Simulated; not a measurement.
Calculated with an electronic-structure code (gas phase, PBE0-D4/def2-TZVP geometries, no zero-point term in ΔE). CBS: MP2 limit from def2 TZ/QZ plus the TZ coupled-cluster correction, frozen cores. DFT in def2-TZVPP. B3LYP here is the variant with VWN-RPA as its local correlation; programs differ in this. HSE06 is defined as in plane-wave codes. For Sc outer-core shells are correlated without core-valence functions, which leaves a few kJ/mol of doubt a bond. Scalar relativity is left out up to krypton. One conformer a species, not always the lowest.

Reaction (ligand exchange at the Sc–O bond): `[F][Sc]([O][SiH3])[O][SiH3]` + dimethylamine → `C[N](C)[Sc]([F])[O][SiH3]` + silanol

(1) Is it downhill or uphill in electronic energy at CCSD(T)/CBS, and by how much? (Estimate.)

(2) What do these levels give: PBE-D4, BLYP-D4, B97M-V, PBE0-D4, B3LYP-D4, r2SCANh-D4, HSE06-D4, CAM-B3LYP-D4, PBE, revPBE, CCSD(T)/def2-TZVPP, SCS-MP2/def2-QZVPP? (Best estimate.)

Largest T1 diagnostic among the species: 0.015.

Answers

(1) The program gave: Uphill: ΔE = +91.8 kJ/mol.

(2) Computed: PBE-D4 79.6, BLYP-D4 83.3, B97M-V 90.0, PBE0-D4 86.6, B3LYP-D4 89.0, r2SCANh-D4 88.3, HSE06-D4 86.2, CAM-B3LYP-D4 94.9, PBE 83.2, revPBE 85.9, CCSD(T)/def2-TZVPP 91.7, SCS-MP2/def2-QZVPP 95.6 kJ/mol.

The D4 term adds −5.7 kJ/mol with B3LYP and −3.3 kJ/mol with PBE0; it sums over pairs of atoms, weighted by their polarisabilities, and B3LYP, whose exchange is more repulsive, gets the larger term. At CCSD(T), def2-SVP lies +12.2 kJ/mol from the extrapolated value and def2-TZVPP −0.1 kJ/mol.

Wall times of runs on species here (6 to 16 atoms): CCSD(T)/def2-SVP single point (4 runs), 0.4 to 2.5 s each on 2 threads, plus one NVIDIA H100 GPU for 2 of the runs; PBE0-D4/def2-TZVP vibrational analysis (4 runs), 22 s to 3.4 min each on 2 threads, plus one NVIDIA H100 GPU for 2 of the runs. The processor was AMD EPYC 7R13 (where recorded). Some hosts and some GPUs were shared, and the program was a development build.
